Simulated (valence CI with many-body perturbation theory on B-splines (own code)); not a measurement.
## Rf73+: calculated level list

Level of theory: valence CI with perturbative core correlation (CI+MBPT): three valence electrons over a frozen Dirac-Fock core [Ar] 3d10, radial functions for each j: 11 s, 11 p, 10 d, 8 f, 5 g, 2 h, with the one-electron correlation potential Σ1 (screened to all orders), the two-electron term Σ2, the three-electron term Σ3, Breit, model QED; selected single and double excitations, second order for the rest, scaled by the run's own slope (own B-spline code, finite nucleus).

No measured spectrum was set against this ion. As an estimate, large intervals hold to a few tenths of a per cent, small ones and those within an open d or f shell to about a per cent.

Levels 1 to 45 of 193, with energies above the lowest level, (4s^2 4p1/2) J=1/2. "Leading %" is the weight of the configuration and term that name the level; weights of strongly mixed levels are sums over their largest components and can fall short, so below about 35 % the name and the second component can differ from the true leading terms, or belong to a minority configuration. In the jj column 3d3/2^4 stands for four electrons in 3d with j = 3/2.

```csv
No.,Configuration,Term,J,E (× 10³ cm⁻¹),Leading %,Second component,g,Leading jj
1,4s2 4p,2P°,1/2,0.00,100,,0.648,4s^2 4p1/2 (100 %)
2,4s 4p2,4P,1/2,1502.0,48,32 % 4s 4p2 2S,2.038,4s 4p1/2^2 (100 %)
3,4s2 4p,2P°,3/2,5042.7,100,,1.322,4s^2 4p3/2 (100 %)
4,4s 4p2,4P,3/2,6352.3,87,10 % 4s 4p2 2D,1.617,4s 4p1/2 4p3/2 (100 %)
5,4s 4p2,2D,5/2,6469.8,64,35 % 4s 4p2 4P,1.326,4s 4p1/2 4p3/2 (99 %)
6,4s 4p2,2D,3/2,6616.4,55,37 % 4s 4p2 2P,1.012,4s 4p1/2 4p3/2 (95 %)
7,4s 4p2,2P,1/2,6640.0,68,32 % 4s 4p2 4P,1.299,4s 4p1/2 4p3/2 (100 %)
8,4s2 4d,2D,3/2,7268.3,95,,0.798,4s^2 4d3/2 (95 %)
9,4p3,2P°,3/2,8109.6,46,26 % 4p3 2D°,1.307,4p1/2^2 4p3/2 (94 %)
10,4s2 4d,2D,5/2,8210.6,99,,1.191,4s^2 4d5/2 (99 %)
11,4s 4p 4d,4F°,3/2,8463.7,75,19 % 4s 4p 4d 2D°,0.513,4s 4p1/2 4d3/2 (98 %)
12,4s 4p 4d,4F°,5/2,8577.5,39,35 % 4s 4p 4d 2F°,1.011,4s 4p1/2 4d3/2 (99 %)
13,4s 4p 4d,4D°,1/2,8747.7,53,41 % 4s 4p 4d 2P°,0.422,4s 4p1/2 4d3/2 (100 %)
14,4s 4p 4d,2P°,3/2,8783.7,32,28 % 4s 4p 4d 4D°,1.237,4s 4p1/2 4d3/2 (96 %)
15,4s 4p 4d,4P°,5/2,9534.9,39,32 % 4s 4p 4d 4D°,1.354,4s 4p1/2 4d5/2 (100 %)
16,4s 4p 4d,2F°,7/2,9628.0,40,37 % 4s 4p 4d 4F°,1.229,4s 4p1/2 4d5/2 (99 %)
17,4s 4p 4d,2F°,5/2,9703.7,51,23 % 4s 4p 4d 2D°,1.032,4s 4p1/2 4d5/2 (99 %)
18,4s 4p 4d,2P°,3/2,9723.1,39,32 % 4s 4p 4d 2D°,1.118,4s 4p1/2 4d5/2 (98 %)
19,4p2 4d,2D,3/2,10180,43,32 % 4p2 4d 4F,0.782,4p1/2^2 4d3/2 (99 %)
20,4s2 4f,2F°,5/2,10448,99,,0.847,4s^2 4f5/2 (99 %)
21,4s2 4f,2F°,7/2,10760,98,,1.134,4s^2 4f7/2 (98 %)
22,4p2 4d,2D,5/2,11234,36,18 % 4p2 4d 4D,1.186,4p1/2^2 4d5/2 (97 %)
23,4s 4p2,4P,5/2,11453,64,35 % 4s 4p2 2D,1.442,4s 4p3/2^2 (99 %)
24,4s 4p2,2S,1/2,11676,67,20 % 4s 4p2 4P,1.958,4s 4p3/2^2 (100 %)
25,4s 4p2,2P,3/2,11708,56,31 % 4s 4p2 2D,1.174,4s 4p3/2^2 (96 %)
26,4s 4p 4f,4G,5/2,11758,67,12 % 4s 4p 4f 4F,0.697,4s 4p1/2 4f5/2 (99 %)
27,4s 4p 4f,4G,7/2,11855,38,28 % 4s 4p 4f 2G,0.990,4s 4p1/2 4f5/2 (98 %)
28,4s 4p 4f,2D,5/2,11918,30,24 % 4s 4p 4f 2F,1.064,4s 4p1/2 4f5/2 (98 %)
29,4s 4p 4f,4F,3/2,11927,46,39 % 4s 4p 4f 2D,0.664,4s 4p1/2 4f5/2 (96 %)
30,4s 4p 4f,4D,7/2,12092,38,27 % 4s 4p 4f 4F,1.220,4s 4p1/2 4f7/2 (99 %)
31,4s 4p 4f,2G,9/2,12191,41,32 % 4s 4p 4f 4G,1.178,4s 4p1/2 4f7/2 (100 %)
32,4s 4p 4f,2G,7/2,12222,44,27 % 4s 4p 4f 2F,1.051,4s 4p1/2 4f7/2 (99 %)
33,4s 4p 4f,2D,5/2,12243,42,30 % 4s 4p 4f 2F,1.065,4s 4p1/2 4f7/2 (96 %)
34,4p3,4S°,3/2,13092,54,44 % 4p3 2D°,1.447,4p1/2 4p3/2^2 (98 %)
35,4p3,2D°,5/2,13105,91,,1.178,4p1/2 4p3/2^2 (91 %)
36,4p3,2P°,1/2,13216,94,5 % 4s 4p 4d 2P°,0.654,4p1/2 4p3/2^2 (94 %)
37,4p2 4f,2F°,5/2,13456,41,29 % 4p2 4f 4G°,0.848,4p1/2^2 4f5/2 (98 %)
38,4s 4p 4d,4D°,3/2,13619,45,34 % 4s 4p 4d 4P°,1.270,4s 4p3/2 4d3/2 (100 %)
39,4s 4p 4d,4P°,1/2,13622,82,15 % 4s 4p 4d 4D°,2.204,4s 4p3/2 4d3/2 (99 %)
40,4s 4p 4d,4D°,5/2,13629,43,24 % 4s 4p 4d 4F°,1.219,4s 4p3/2 4d3/2 (95 %)
41,4s 4p 4d,2F°,7/2,13679,44,43 % 4s 4p 4d 4F°,1.209,4s 4p3/2 4d3/2 (98 %)
42,4p2 4f,2F°,7/2,13788,37,17 % 4p2 4f 4F°,1.133,4p1/2^2 4f7/2 (99 %)
43,4s 4p 4d,2D°,3/2,13838,59,18 % 4s 4p 4d 4P°,0.981,4s 4p3/2 4d3/2 (97 %)
44,4s 4p 4d,2F°,5/2,13892,64,16 % 4s 4p 4d 2D°,0.954,4s 4p3/2 4d3/2 (97 %)
45,4s 4p 4d,2P°,1/2,13911,69,23 % 4s 4p 4d 4D°,0.582,4s 4p3/2 4d3/2 (95 %)
```

The ionisation energy to 4s2 1S_0 of the next ion comes out as 6204.8 eV (NIST: 6200 ± 90 eV (theoretical)). All 193 levels together are meant to be complete up to 20773 × 10³ cm⁻¹.

The run behind this took 97 s of wall time on one thread of Arm Neoverse V2. The host was shared, so the time is rough.
